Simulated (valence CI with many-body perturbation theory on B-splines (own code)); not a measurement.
Level structure of Lv84+

Computed by valence CI with perturbative core correlation (CI+MBPT): four valence electrons over a frozen Dirac-Fock core [Ar] 3d10, radial functions for each j: 11 s, 11 p, 9 d, 7 f, 5 g, 2 h, 1 i, with the one-electron correlation potential Σ1 (screened to all orders), the two-electron term Σ2, the three-electron term Σ3, Breit, model QED; selected single and double excitations, second order for the rest (own B-spline code, finite nucleus).

No measured spectrum was set against this ion. As an estimate, large intervals hold to a few tenths of a per cent, small ones and those within an open d or f shell to about a per cent. The start configuration was taken from a lighter ion of the sequence.

Levels 1 to 45 of 84, with energies above the lowest level, (4s^2 4p1/2^2) J=0. "Leading %" is the weight of the configuration and term that name the level; weights of strongly mixed levels are sums over their largest components and can fall short. In the jj column 3d3/2^4 stands for four electrons in 3d with j = 3/2. Lifetimes count E1, E2, E3, M1 and M2 decay at the calculated energies, and are blank where another channel may lead or the interval is too uncertain; long ones can be off by a factor of two.

| No. | Configuration | Term | J | E (eV) | Leading % | Leading jj | Lifetime |
| --- | --- | --- | --- | --- | --- | --- | --- |
| 1 | 4s²4p² | ³P | 0 | 0.0 | 67 | 4s^2 4p1/2^2 (100 %) |  |
| 2 | 4s²4p² | ³P | 1 | 1176.3 | 100 | 4s^2 4p1/2 4p3/2 (100 %) | 122 ps |
| 3 | 4s²4p² | ¹D | 2 | 1183.2 | 66 | 4s^2 4p1/2 4p3/2 (100 %) | 342 ps |
| 4 | 4s4p³ | ³P° | 2 | 1395.8 | 49 | 4s 4p1/2^2 4p3/2 (99 %) | 10.4 ps |
| 5 | 4s4p³ | ¹P° | 1 | 1420.9 | 31 | 4s 4p1/2^2 4p3/2 (95 %) | 33.7 fs |
| 6 | 4s²4p4d | ³F° | 2 | 1487.0 | 75 | 4s^2 4p1/2 4d3/2 (100 %) | 12.7 ps |
| 7 | 4s²4p4d | ³D° | 1 | 1523.8 | 48 | 4s^2 4p1/2 4d3/2 (95 %) | 11.4 fs |
| 8 | 4s²4p4d | ³P° | 2 | 1708.9 | 48 | 4s^2 4p1/2 4d5/2 (99 %) | 326 fs |
| 9 | 4s4p²4d | ³D | 1 | 1708.9 | 49 | 4s 4p1/2^2 4d3/2 (100 %) | 4.81 ps |
| 10 | 4s²4p4d | ³F° | 3 | 1711.7 | 46 | 4s^2 4p1/2 4d5/2 (100 %) | 382 fs |
| 11 | 4s4p²4d | ³D | 2 | 1717.1 | 30 | 4s 4p1/2^2 4d3/2 (100 %) | 4.37 ps |
| 12 | 4s4p²4d | ³D | 3 | 1926.1 | 39 | 4s 4p1/2^2 4d5/2 (99 %) | 383 fs |
| 13 | 4s4p²4d | ³D | 2 | 1941.1 | 26 | 4s 4p1/2^2 4d5/2 (99 %) | 352 fs |
| 14 | 4s²4p4f | ³G | 3 | 2031.8 | 73 | 4s^2 4p1/2 4f5/2 (100 %) | 512 fs |
| 15 | 4s²4p4f | ³F | 2 | 2045.4 | 45 | 4s^2 4p1/2 4f5/2 (99 %) | 518 fs |
| 16 | 4s²4p4f | ³D | 3 | 2105.9 | 53 | 4s^2 4p1/2 4f7/2 (99 %) | 1.01 ps |
| 17 | 4s²4p4f | ³G | 4 | 2106.9 | 42 | 4s^2 4p1/2 4f7/2 (100 %) | 1.26 ps |
| 18 | 4s4p²4f | ³F° | 2 | 2254.5 | 47 | 4s 4p1/2^2 4f5/2 (100 %) | 430 fs |
| 19 | 4s4p²4f | ³F° | 3 | 2258.1 | 30 | 4s 4p1/2^2 4f5/2 (99 %) | 495 fs |
| 20 | 4s4p²4f | ³F° | 4 | 2324.8 | 40 | 4s 4p1/2^2 4f7/2 (100 %) | 1.16 ps |
| 21 | 4s4p²4f | ³F° | 3 | 2332.6 | 26 | 4s 4p1/2^2 4f7/2 (99 %) | 1.02 ps |
| 22 | 4s²4p² | ³P | 2 | 2366.6 | 66 | 4s^2 4p3/2^2 (99 %) | 14.6 ps |
| 23 | 4s²4p² | ¹S | 0 | 2383.4 | 67 | 4s^2 4p3/2^2 (99 %) | 24.2 ps |
| 24 | 4s4p³ | ³D° | 2 | 2561.0 | 50 | 4s 4p1/2 4p3/2^2 (99 %) | 87.6 fs |
| 25 | 4s4p³ | ³D° | 3 | 2579.1 | 99 | 4s 4p1/2 4p3/2^2 (99 %) | 103 fs |
| 26 | 4s4p³ | ³P° | 0 | 2587.9 | 95 | 4s 4p1/2 4p3/2^2 (95 %) | 44.9 fs |
| 27 | 4s4p³ | ³P° | 1 | 2604.4 | 33 | 4s 4p1/2 4p3/2^2 (96 %) | 24.0 fs |
| 28 | 4s4p³ | ¹D° | 2 | 2604.9 | 72 | 4s 4p1/2 4p3/2^2 (93 %) | 19.3 fs |
| 29 | 4s4p³ | ³P° | 1 | 2608.1 | 34 | 4s 4p1/2 4p3/2^2 (99 %) | 16.9 fs |
| 30 | 4s²4p4d | ³D° | 2 | 2694.2 | 49 | 4s^2 4p3/2 4d3/2 (92 %) | 12.9 fs |
| 31 | 4s²4p4d | ³F° | 3 | 2696.8 | 51 | 4s^2 4p3/2 4d3/2 (98 %) | 19.8 fs |
| 32 | 4s²4p4d | ³P° | 0 | 2698.2 | 95 | 4s^2 4p3/2 4d3/2 (95 %) | 16.0 fs |
| 33 | 4s²4p4d | ³P° | 1 | 2698.4 | 53 | 4s^2 4p3/2 4d3/2 (96 %) | 15.3 fs |
| 34 | 4p⁴ | ³P | 2 | 2823.4 | 59 | 4p1/2^2 4p3/2^2 (88 %) | 24.0 fs |
| 35 | 4p⁴ | ¹S | 0 | 2839.4 | 56 | 4p1/2^2 4p3/2^2 (85 %) | 24.6 fs |
| 36 | 4s4p²4d | ⁵D | 1 | 2867.3 | 48 | 4s 4p1/2 4p3/2 4d3/2 (100 %) | 766 fs |
| 37 | 4s4p²4d | ⁵D | 0 | 2867.8 | 76 | 4s 4p1/2 4p3/2 4d3/2 (92 %) | 180 fs |
| 38 | 4s4p²4d | ⁵F | 2 | 2868.3 | 42 | 4s 4p1/2 4p3/2 4d3/2 (94 %) | 108 fs |
| 39 | 4s4p²4d | ⁵F | 3 | 2873.8 | 39 | 4s 4p1/2 4p3/2 4d3/2 (99 %) | 446 fs |
| 40 | 4s²4p4d | ³F° | 4 | 2878.0 | 100 | 4s^2 4p3/2 4d5/2 (100 %) | 42.9 ps |
| 41 | 4s²4p4d | ¹D° | 2 | 2889.2 | 44 | 4s^2 4p3/2 4d5/2 (99 %) | 491 fs |
| 42 | 4s4p²4d | ³G | 4 | 2890.3 | 34 | 4s 4p1/2 4p3/2 4d3/2 (99 %) | 3.96 ps |
| 43 | 4s4p²4d | ³F | 2 | 2903.2 | 61 | 4s 4p1/2 4p3/2 4d3/2 (96 %) | 26.2 fs |
| 44 | 4s4p²4d | ¹F | 3 | 2907.7 | 29 | 4s 4p1/2 4p3/2 4d3/2 (100 %) | 18.5 fs |
| 45 | 4s²4p4d | ³D° | 3 | 2908.8 | 67 | 4s^2 4p3/2 4d5/2 (98 %) | 194 fs |

The ionisation energy to 4s²4p ²P°1/2 of the next ion comes out as 8533.9 eV. All 84 levels together are meant to be complete up to 3232.3 eV.

Cost: the calculation behind this needed 10 min of wall time on one thread of AMD EPYC 7571. The host was shared, so the time is rough.
